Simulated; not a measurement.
Isolated molecules relaxed with PBE0-D4/def2-TZVP; ΔE leaves out vibrations. CCSD(T)/CBS is the MP2 limit (def2-TZVPP, def2-QZVPP) plus CCSD(T) − MP2 in def2-TZVPP, frozen cores. DFT in def2-TZVPP. Elements past krypton have def2 core potentials. For Sn outer-core shells are correlated without core-valence functions, which leaves a few kJ/mol of doubt a bond. One conformer a species, not always the lowest.

Reaction (redistribution): `C[O][SnH]([F])[O]C` + `CN[SiH](N)[SiH3]` → `C[NH][SnH]([F])[O]C` + `CO[SiH](N)[SiH3]`

```csv
level,ΔE (kJ/mol)
r2SCAN-D4,-21.1
B2PLYP,-22.8
r2SCAN,-20.9
PBE0,-21.2
MP2/def2-TZVPP,-26.5
SCS-MP2/def2-TZVPP,-25.3
HF/def2-QZVPP,-22.7
HF/CBS(def2),-22.6
```

(1) What does CCSD(T)/CBS give? (Best estimate.)

Largest T1 diagnostic among the species: 0.014.

## Answers

(1) The calculation gave: -24.2 kJ/mol. The listed levels differ from it by 3.1, 1.4, 3.3, 3.0, -2.3, -1.1, 1.5, 1.6 kJ/mol.

CCSD(T)/CBS has its own doubt, a few kJ/mol and more with outer-core shells, so smaller differences from it don't rank the levels.

Wall times of runs on species here (13 to 15 atoms): PBE0-D4/def2-TZVPP single point (4 runs), 2.2 to 7 s each; PBE0-D4/def2-TZVP relaxation (4 runs), 28 to 56 s each. They ran on one NVIDIA H100 GPU, with 2 threads of AMD EPYC 7R13. The hosts and some GPUs were shared with other jobs. The program was a development build.
